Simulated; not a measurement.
Relaxation of CuN (multiplicity 1). Method: PBE/def2-TZVP, unrestricted.

Input:
```yaml
crystal:
  periodic: [false, false, false]
  atoms:
    - { symbol: Cu, position_ang: [-0.0033, -0.0068, -1.0322] }
    - { symbol: N, position_ang: [0.0033, 0.0068, 1.0322] }
basis:
  gaussian: { orbitals: def2-TZVP }
hamiltonian:
  xc: pbe
magnetization:
  spin_polarized: true
  initial_magnetization: 0
relax:
  f_tol: 0.004
  max_steps: 150
  escape_saddle: false
```

Output:

```
[...]
integrals: 0.02 GiB planned
608 factors; their error is unknown
mean field: 0.19 GiB planned
mean field evaluation 1: about -46107.8552 eV, gradient 4.3e1 eV
mean field evaluation 2: about -45992.4208 eV, gradient 1.0e2 eV
mean field evaluation 4: about -46114.2795 eV, gradient 3.9e1 eV
mean field evaluation 8: about -46117.1800 eV, gradient 3.7e0 eV
mean field evaluation 16: about -46118.2056 eV, gradient 5.2e0 eV
mean field evaluation 32: about -46117.1941 eV, gradient 5.8e-4 eV
mean field evaluation 64: about -46117.1940 eV, gradient 1.9e-1 eV
mean field evaluation 96: about -46118.6553 eV, gradient 1.5e-3 eV
mean field evaluation 128: about -46116.4989 eV, gradient 9.9e-1 eV
mean field -46118.65571331 eV, -1694.8293371167 hartree, gradient 9.2e-6 eV, S^2 1.003693; 12 other end points of the search recorded, 0 dependent functions left out
the calculation of the forces begins
reference -46118.65574931 eV, -1694.8293384395 hartree; 18, 18 occupied and 58, 58 virtual orbitals, 608 factors
relax step   1: F+E_penalty+E_count = -46118.65571331 eV  Δ(F+E_penalty+E_count) = +0.000e0 eV  max|allowed force component| = 2.375e0 eV/Å  Δτ_max = 0.0000 Å  (551 SCF iters, accepted)
these checks for a lower state are left out or cut short: starts, cluster_reference, orbital_swaps, neighbouring_geometries, increment
integrals: 0.02 GiB planned
608 factors; their error is unknown
mean field: 0.19 GiB planned
mean field evaluation 160: about -46118.9546 eV, gradient 3.2e0 eV
mean field -46118.98049383 eV, -1694.8412725804 hartree, gradient 2.1e-5 eV, S^2 1.003770; 0 other end points of the search recorded, 0 dependent functions left out
the calculation of the forces begins
reference -46118.98053004 eV, -1694.8412739113 hartree; 18, 18 occupied and 58, 58 virtual orbitals, 608 factors
relax step   2: F+E_penalty+E_count = -46118.98049383 eV  Δ(F+E_penalty+E_count) = -3.248e-1 eV  max|allowed force component| = 1.814e0 eV/Å  Δτ_max = 0.0755 Å  (38 SCF iters, accepted)
these checks for a lower state are left out or cut short: starts, cluster_reference, orbital_swaps, neighbouring_geometries, increment
integrals: 0.02 GiB planned
608 factors; their error is unknown
mean field: 0.20 GiB planned
mean field -46118.66701321 eV, -1694.8297523800 hartree, gradient 2.6e-5 eV, S^2 1.003628; 0 other end points of the search recorded, 0 dependent functions left out
the calculation of the forces begins
reference -46118.66705105 eV, -1694.8297537710 hartree; 18, 18 occupied and 58, 58 virtual orbitals, 608 factors
relax step   3: F+E_penalty+E_count = -46118.66701321 eV  Δ(F+E_penalty+E_count) = +3.135e-1 eV  max|allowed force component| = 6.035e0 eV/Å  Δτ_max = 0.1775 Å  (39 SCF iters, rejected (line search))
these checks for a lower state are left out or cut short: starts, cluster_reference, orbital_swaps, neighbouring_geometries, increment
integrals: 0.02 GiB planned
608 factors; their error is unknown
mean field: 0.19 GiB planned
mean field -46119.11914935 eV, -1694.8463680768 hartree, gradient 6.3e-6 eV, S^2 1.003802; 0 other end points of the search recorded, 0 dependent functions left out
the calculation of the forces begins
reference -46119.11918582 eV, -1694.8463694170 hartree; 18, 18 occupied and 58, 58 virtual orbitals, 608 factors
relax step   4: F+E_penalty+E_count = -46119.11914935 eV  Δ(F+E_penalty+E_count) = -1.387e-1 eV  max|allowed force component| = 9.455e-1 eV/Å  Δτ_max = 0.0486 Å  (34 SCF iters, accepted)
these checks for a lower state are left out or cut short: starts, cluster_reference, orbital_swaps, neighbouring_geometries, increment
integrals: 0.02 GiB planned
608 factors; their error is unknown
mean field: 0.20 GiB planned
mean field evaluation 192: about -46119.1467 eV, gradient 5.3e-6 eV
mean field -46119.14673684 eV, -1694.8473818985 hartree, gradient 5.3e-6 eV, S^2 1.003797; 0 other end points of the search recorded, 0 dependent functions left out
the calculation of the forces begins
reference -46119.14677364 eV, -1694.8473832508 hartree; 18, 18 occupied and 58, 58 virtual orbitals, 608 factors
relax step   5: F+E_penalty+E_count = -46119.14673684 eV  Δ(F+E_penalty+E_count) = -2.759e-2 eV  max|allowed force component| = 4.328e-1 eV/Å  Δτ_max = 0.0438 Å  (34 SCF iters, accepted)
these checks for a lower state are left out or cut short: starts, cluster_reference, orbital_swaps, neighbouring_geometries, increment
integrals: 0.02 GiB planned
608 factors; their error is unknown
mean field: 0.19 GiB planned
mean field -46119.15157975 eV, -1694.8475598720 hartree, gradient 2.0e-5 eV, S^2 1.003803; 0 other end points of the search recorded, 0 dependent functions left out
the calculation of the forces begins
reference -46119.15161644 eV, -1694.8475612205 hartree; 18, 18 occupied and 58, 58 virtual orbitals, 608 factors
relax step   6: F+E_penalty+E_count = -46119.15157975 eV  Δ(F+E_penalty+E_count) = -4.843e-3 eV  max|allowed force component| = 2.939e-2 eV/Å  Δτ_max = 0.0123 Å  (34 SCF iters, accepted)
these checks for a lower state are left out or cut short: starts, cluster_reference, orbital_swaps, neighbouring_geometries, increment
integrals: 0.02 GiB planned
608 factors; their error is unknown
mean field: 0.19 GiB planned
mean field -46119.15160442 eV, -1694.8475607788 hartree, gradient 6.0e-5 eV, S^2 1.003802; 0 other end points of the search recorded, 0 dependent functions left out
the calculation of the forces begins
reference -46119.15164112 eV, -1694.8475621276 hartree; 18, 18 occupied and 58, 58 virtual orbitals, 608 factors
relax step   7: F+E_penalty+E_count = -46119.15160442 eV  Δ(F+E_penalty+E_count) = -2.468e-5 eV  max|allowed force component| = 1.443e-4 eV/Å  Δτ_max = 0.0008 Å  (25 SCF iters, accepted)
integrals: 0.02 GiB planned
608 factors; their error is unknown
mean field: 0.19 GiB planned
mean field evaluation 224: about -46118.0972 eV, gradient 1.5e0 eV
mean field evaluation 256: about -46117.8839 eV, gradient 6.8e-5 eV
mean field evaluation 288: about -46117.5936 eV, gradient 1.1e0 eV
mean field -46119.15160442 eV, -1694.8475607788 hartree, gradient 6.0e-5 eV, S^2 1.003802; 11 other end points of the search recorded, 0 dependent functions left out
the calculation of the forces begins
reference -46119.15164112 eV, -1694.8475621276 hartree; 18, 18 occupied and 58, 58 virtual orbitals, 608 factors
Total energy: -46119.15164112 eV, -1694.8475621276 hartree
Atom 0 at    -0.002800    -0.005770    -0.875844 Å, force    -0.000000    -0.000001    -0.000144 eV/Å
Atom 1 at     0.002800     0.005770     0.875844 Å, force     0.000000     0.000001     0.000144 eV/Å
Dipole moment:    -0.002213    -0.004560    -0.692149 e Å
```

Vibrations at the relaxed geometry, end of the output:

```
the calculation of the forces begins
reference -46119.15158736 eV, -1694.8475601517 hartree; 18, 18 occupied and 58, 58 virtual orbitals, 608 factors
these checks for a lower state are left out or cut short: stability, starts, cluster_reference, orbital_swaps, neighbouring_geometries, increment
integrals: 0.02 GiB planned
608 factors; their error is unknown
mean field: 0.20 GiB planned
mean field -46119.15154947 eV, -1694.8475587595 hartree, gradient 1.8e-6 eV, S^2 1.003802; 0 other end points of the search recorded, 0 dependent functions left out
the calculation of the forces begins
reference -46119.15158619 eV, -1694.8475601086 hartree; 18, 18 occupied and 58, 58 virtual orbitals, 608 factors
Total energy: -46119.15164181 eV, -1694.8475621529 hartree
Atom 0 at    -0.002800    -0.005770    -0.875844 Å, force    -0.000000    -0.000001    -0.000134 eV/Å
Atom 1 at     0.002800     0.005770     0.875844 Å, force     0.000000     0.000001     0.000134 eV/Å
Dipole moment:    -0.002213    -0.004560    -0.692148 e Å
Vibrations: 646.01 cm⁻¹, zero-point energy 0.040047 eV
```

Outcome: the intended bonds are there; minimum. With <S²> = 1.00, this M_S = 0 solution mixes singlet and triplet and is not a pure singlet. At this level the state lies 10.1 kcal/mol above the end found at multiplicity 3. Bonds are judged by distance (1.2 times the sum of covalent radii, 1.32 for bridging hydrogen, 1.5 where pieces are held stiffly; atoms across a flat four-ring of two O, N, S or halogen bridges, and doubly bridged s-block atoms, are not joined).
